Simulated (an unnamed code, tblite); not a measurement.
Cost and result up the ladder for B(TeMe2)H3 (C2H9BTe) (13 atoms). Charge 0, multiplicity 1. Geometry: B3LYP-D4/def2-SVP.

```xyz
13

B    -0.971    1.587   -0.749
Te    1.000    0.553   -0.087
C     0.692   -1.331   -1.104
C     0.316   -0.183    1.829
H    -0.368   -1.596   -0.997
H     1.346   -2.100   -0.673
H     0.933   -1.173   -2.163
H    -0.711   -0.547    1.697
H     0.984   -0.978    2.184
H     0.326    0.665    2.527
H    -0.756    1.808   -1.927
H    -0.996    2.572   -0.032
H    -1.796    0.724   -0.505
```

The unnamed code on 4 threads of Arm Neoverse V2 on a shared host; xTB runs through tblite. Times are rough, summed over both states, and most runs start from the orbitals of an earlier one. PBE0-D4/def2-TZVP serves as the yardstick here, not as an exact answer. The other state is a triplet.

In the def2 sets Te takes a core potential; there is no spin–orbit coupling. The xTB rows come from tblite.

xTB has no spin-polarisation term.

```
              level  functions  wall time  vertical triplet (eV)  difference from PBE0-D4/def2-TZVP (eV)
           GFN2-xTB         30          –                   4.43                                    0.07
           GFN1-xTB         39          –                   4.45                                    0.09
   PBE-D4/def2-TZVP        197      4.7 s                   4.27                                   -0.10
  PBE0-D4/def2-TZVP        197      8.2 s                   4.36                                    0.00
r2SCAN-D4/def2-TZVP        197       10 s                   4.29                                   -0.08
```
